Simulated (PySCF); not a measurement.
The same groups moved round the core (styrene silyl+mercapto). All species are isolated molecules in the gas phase. One relaxed conformer stands for each flexible species; it need not be the lowest. Strings in code marks are SMILES.

Quantity: electronic energy of isomers of C8H10SSi relative to `C=C(S)c1cccc([SiH3])c1` (C–C–S–H torsion 11°, S–C–C–C torsion 39°), in eV.

Case: `C=C([SiH3])c1cccc(S)c1` (Si–C–C–C torsion 38°, C–C–S–H torsion 178°). Geometry of `c1c(cc(cc1)S)C([SiH3])=C` (neutral, multiplicity 1, Å):

```xyz
20

C     -1.8547    -1.1579     1.3043
C     -1.4983    -0.3178     0.3140
Si    -2.8290     0.3305    -0.8600
C     -0.0830     0.0836     0.0986
C      0.2424     1.3857    -0.3208
C      1.5761     1.7545    -0.5052
C      2.6055     0.8393    -0.2913
C      2.2970    -0.4710     0.1103
S      3.6494    -1.6032     0.3383
C      0.9593    -0.8387     0.2984
H     -1.1238    -1.5456     2.0234
H     -2.8911    -1.4776     1.4451
H     -2.4642     0.0317    -2.2750
H     -4.1222    -0.3284    -0.5206
H     -2.9978     1.8086    -0.7363
H     -0.5487     2.1203    -0.4824
H      1.8188     2.7724    -0.8197
H      3.6461     1.1352    -0.4431
H      2.9071    -2.6581     0.7404
H      0.7110    -1.8634     0.5815
```

Task: Give the electronic energy of isomers of C8H10SSi relative to `C=C(S)c1cccc([SiH3])c1` (C–C–S–H torsion 11°, S–C–C–C torsion 39°) at the level B3LYP/3-21G // B3LYP-D3(BJ)/def2-SVP (PySCF).

Result: 0.032 eV.
